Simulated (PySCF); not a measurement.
## Bonding in `[H]/N=C\[SiH2]/C=N/C`

Species: C₃H₈N₂Si.
Numbering: `[H]/[N:6]=[CH:5]\[SiH2:4]/[CH:3]=[N:2]/[CH3:1]` (hydrogens: H7, H8, H9 on C1; H10 on C3; H11, H12 on Si4; H13 on C5; H14 on N6)

Geometry (GFN2-xTB, Å), atoms numbered from 1 in this order:
```
atom  x, y, z in Å
C1    -2.7809    0.0835    0.1946
N2    -1.4645   -0.2167   -0.2674
C3    -0.5719    0.6692   -0.3005
Si4    1.1647    0.2165   -0.8835
C5     2.2222   -0.0189    0.6941
N6     3.2565    0.5975    1.0574
H7    -3.4848   -0.1667   -0.6006
H8    -2.9991   -0.5661    1.0439
H9    -2.9164    1.1341    0.4910
H10   -0.7857    1.7033    0.0258
H11    1.7234    1.3424   -1.6458
H12    1.1630   -1.0309   -1.6391
H13    1.8995   -0.7959    1.3886
H14    3.5734    1.3284    0.4195
```

Bond orders from the PBE0/pcSseg-1 density (PySCF). One conformer (not necessarily the lowest) at the GFN2-xTB geometry, without solvent, vibrations or thermal averaging.

Task: Where do the orders between heavy atoms depart from those drawn in the SMILES?

Result: The largest departure is 0.135, at N2–C3 (drawn double, 1.865) and C3–Si4 (drawn single, 0.865). Drawn single, order below 0.88: C3–Si4 (0.865) and Si4–C5 (0.869).

Task: Set the Mayer orders of the bonds beside their lengths.

Result: 
| bond | drawn as | length (Å) | Mayer order |
| --- | --- | --- | --- |
| C1–N2 | single | 1.427 | 0.990 |
| N2–C3 | double | 1.258 | 1.865 |
| C3–Si4 | single | 1.887 | 0.865 |
| Si4–C5 | single | 1.914 | 0.869 |
| C5–N6 | double | 1.258 | 1.993 |
| C1–H7 | single | 1.091 | 0.954 |
| C1–H8 | single | 1.091 | 0.954 |
| C1–H9 | single | 1.100 | 0.949 |
| C3–H10 | single | 1.105 | 0.907 |
| Si4–H11 | single | 1.470 | 0.942 |
| Si4–H12 | single | 1.458 | 0.950 |
| C5–H13 | single | 1.091 | 0.918 |
| N6–H14 | single | 1.021 | 0.939 |

By pair of heavy elements: C–N: lowest C1–N2 (0.990, 1.427 Å), highest C5–N6 (1.993, 1.258 Å). C–Si: all 2 within 0.02 of one another (0.865 to 0.869).

Task: Sum the orders of all bonds at each heavy atom with more than one neighbour and set the sums beside the valence in the SMILES.

Result: C1 3.847 (drawn 4), N2 2.855 (drawn 3), C3 3.637 (drawn 4), Si4 3.626 (drawn 4), C5 3.780 (drawn 4), N6 2.932 (drawn 3). Orders between atoms that aren't bonded are not in these sums.

Mayer orders depend on the basis set.

The run behind these numbers computed NMR shieldings as well. Time: 14 s of wall time; peak memory 0.70 GiB. Hardware: one thread of an Arm Neoverse V1, no GPU (shared host).
